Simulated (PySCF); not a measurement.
Cost against size for one kind of job: GIAO PBE0/pcSseg-1 NMR shielding, non-relativistic, gas phase in PySCF; work: shieldings, ring-centre shieldings, charges and field gradients. Hardware: one thread, Arm Neoverse V1 (aarch64), no GPU, on a shared host. Other jobs ran on the host; a repeat could differ by tens of per cent or more. Peak memory is the resident size of the whole Python process, interpreter and libraries included.

| species (SMILES) | atoms | electrons | basis functions | SCF cycles | wall time | peak memory |
| --- | --- | --- | --- | --- | --- | --- |
| CC(=O)c1cn(C)nn1 | 16 | 66 | 188 | 15 | 26 s | 0.83 GiB |
| Cc1nnn(C)c1C=O | 16 | 66 | 188 | 15 | 27 s | 0.84 GiB |
| CCn1ncc(C=O)n1 | 16 | 66 | 188 | 15 | 26 s | 0.83 GiB |
| O=C1CC=C([SiH2][SiH3])C1 | 18 | 76 | 200 | 14 | ? | ? |
| O[C@H]1C=C[SiH2]O/C1=C/Cl | 16 | 84 | 202 | 14 | ? | ? |
| C[Si](C)(C)c1cnns1 | 19 | 84 | 217 | 15 | 50 s | 0.97 GiB |
| C=CCN([SiH3])C1=C[C@H]1N | 21 | 76 | 220 | 14 | 59 s | 1.0 GiB |
| C[Si@@]1(P)C[C@@H](C=O)[SiH2]O1 | 20 | 94 | 229 | 15 | 60 s | 1.1 GiB |
| CNc1cc(OC)sc1C | 21 | 84 | 232 | 14 | 51 s | 1.1 GiB |
| C=[C](C)[AlH2-][O+]1CC[C@@H](F)C1 | 24 | 86 | 247 | 14 | ? | ? |

Question: Estimate the withheld figures.

Answer: `O=C1CC=C([SiH2][SiH3])C1`: 34 s, 0.83 GiB; `O[C@H]1C=C[SiH2]O/C1=C/Cl`: 54 s, 0.91 GiB; `C=[C](C)[AlH2-][O+]1CC[C@@H](F)C1`: 64 s, 1.2 GiB.
